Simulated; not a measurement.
Results of a calculation; reference values are marked as such.
Fr XV, 73 electrons, occupied as [Xe] 4f14 5d5 (the NIST ground configuration). Level of theory: scalar-relativistic Kohn-Sham, LDA (Slater exchange, Perdew-Wang correlation), spin-polarised, spherical densities, finite nucleus; open shells are filled with parallel spins first (spin-orbit coupling, left out, can overturn this in heavy ions); Fermi nuclear charge, rms radius 5.6951 fm (a radial shooting solver on a logarithmic mesh with Libxc functionals).

Normalised radial functions P(r) = r R(r), r in bohr:

r          4f up    5p up  5p down
0.001952  0.0000   0.0124   0.0125
0.002236  0.0000   0.0155   0.0156
0.002562  0.0000   0.0192   0.0193
0.002935  0.0000   0.0239   0.0240
0.003362  0.0000   0.0296   0.0298
0.003852  0.0000   0.0366   0.0368
0.004413  0.0000   0.0452   0.0455
0.005056  0.0000   0.0557   0.0560
0.005793  0.0000   0.0684   0.0688
0.006637  0.0001   0.0836   0.0840
0.007543  0.0001   0.1005   0.1011
0.008642  0.0002   0.1216   0.1223
0.009901  0.0003   0.1461   0.1469
0.01134   0.0004   0.1741   0.1751
0.013     0.0007   0.2054   0.2065
0.01489   0.0011   0.2394   0.2408
0.01706   0.0018   0.2751   0.2766
0.01954   0.0029   0.3107   0.3124
0.02239   0.0046   0.3434   0.3453
0.02565   0.0074   0.3697   0.3718
0.02939   0.0117   0.3848   0.3870
0.03367   0.0183   0.3833   0.3854
0.03858   0.0284   0.3591   0.3610
0.04384   0.0424   0.3106   0.3123
0.05023   0.0641   0.2281   0.2293
0.05755   0.0956   0.1132   0.1138
0.06593   0.1402  -0.0295  -0.0298
0.07554   0.2017  -0.1885  -0.1896
0.08654   0.2843  -0.3440  -0.3460
0.09915   0.3918  -0.4694  -0.4721
0.1136    0.5264  -0.5345  -0.5374
0.1301    0.6882  -0.5115  -0.5141
0.1491    0.8729  -0.3844  -0.3861
0.1708    1.0713  -0.1578  -0.1581
0.1957    1.2686   0.1365   0.1379
0.2242    1.4452   0.4401   0.4432
0.2548    1.5729   0.6670   0.6710
0.292     1.6485   0.7754   0.7793
0.3345    1.6487   0.6982   0.7006
0.3832    1.5697   0.4285   0.4281
0.4391    1.4190   0.0097   0.0058
0.503     1.2139  -0.4731  -0.4800
0.5763    0.9783  -0.9160  -0.9238
0.6603    0.7387  -1.2254  -1.2311
0.7564    0.5188  -1.3461  -1.3474
0.8667    0.3360  -1.2752  -1.2720
0.9929    0.1984  -1.0593  -1.0538
1.138     0.1055  -0.7737  -0.7690
1.293     0.0521  -0.5096  -0.5070
1.481     0.0215  -0.2844  -0.2840
1.697     0.0076  -0.1354  -0.1362
1.944     0.0022  -0.0541  -0.0549
2.228     0.0005  -0.0177  -0.0182
2.552     0.0001  -0.0046  -0.0048
2.924     0.0000  -0.0009  -0.0010

4f up: eigenvalue -496.13 eV, 0 radial nodes, <r> = 0.394 bohr, 90 % of the charge inside 0.615 bohr. 5p up: eigenvalue -382.00 eV, 3 radial nodes at r = 0.0642, 0.184, 0.440 bohr, <r> = 0.810 bohr, 90 % of the charge inside 1.15 bohr. 5p down: eigenvalue -376.62 eV, 3 radial nodes at r = 0.0642, 0.184, 0.440 bohr, <r> = 0.808 bohr, 90 % of the charge inside 1.14 bohr.

Cost: the calculation behind this needed 0.26 s of wall time on one thread (processor not recorded).
